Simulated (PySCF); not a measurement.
## A survey of ¹⁹F NMR shifts

Gas phase, fast rotation and ring inversion assumed for equivalent nuclei, non-relativistic Hamiltonian, single conformer. NMR shieldings at PBE0/pcSseg-1/GIAO; GFN2-xTB geometry; PySCF 2.14.0 with density-fitted response routines.

Shieldings were converted by a linear fit to measured shifts: ¹⁹F (scatter 6.0 ppm rms, 7.0 ppm with the 5 outliers that the fit left out vs CFCl3, solution or neat liquid, with a term for F on sp3 carbon). Occasional misses reach two or three times the rms, and more in compound classes unlike the fitted ones.

(1) Give the ¹⁹F shifts of `CC(=O)O[SiH2]O[C@@H](C)CF`, `CCO[Si@H]1OC[C@@H](F)CO1`.

(2) Order these by ¹⁹F shift, lowest first.
A. CCO[Si@H]1OC[C@H](F)CO1
B. FC([SiH3])([SiH3])[SiH3]
C. C#C[C@@]1(Cl)[SiH2][SiH2]C[C@H]1F
D. CO[C@@H]1O[SiH2]O[C@@]1(C)CF

Results:

(1) 
```json
{"compound": "CC(=O)O[SiH2]O[C@@H](C)CF", "environment": "fluorine on an sp3 carbon", "δ (ppm)": "-216.3"}
{"compound": "CCO[Si@H]1OC[C@@H](F)CO1", "environment": "fluorine on an sp3 carbon", "δ (ppm)": "-204.9"}
```

(2) B (-259.7 ppm, fluorine on an sp3 carbon), D (-226.7 ppm, fluorine on an sp3 carbon), A (-208.4 ppm, fluorine on an sp3 carbon), C (-157.7 ppm, fluorine on an sp3 carbon).

Cost: 6 timed runs behind this (PBE0/pcSseg-1 NMR shielding; inputs of 14 to 21 atoms) took 30 s to 1.9 min of wall time each (median 95 s), on one thread of Arm Neoverse N1. The hosts were shared, so the times are rough.
